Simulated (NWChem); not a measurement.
|  | SMILES | formula | geometry optimised at |
|---|---|---|---|
| A | [Cl][Be][GeH3] | BeGeH3Cl | PBE0/def2-SVP |
| B | S[Se]Br | HSeSBr | PBE0/def2-SVP |
| C | [CH3][Sn]([F])([Cl])[Cl] | CH3Cl2FSn | PBE0/def2-SVP |
| D | [NH3]->[AuH] | AuNH4 | PBE0/def2-SVP |

Question: Rank by dipole moment, lowest first, as NWChem gives it at BHandHLYP/def2-SVP; def2 core potentials past Kr. Flexible species stand in one conformer each, which need not be the lowest.

Answer: A (0.16 D), B (1.70 D), C (4.00 D), D (6.38 D)
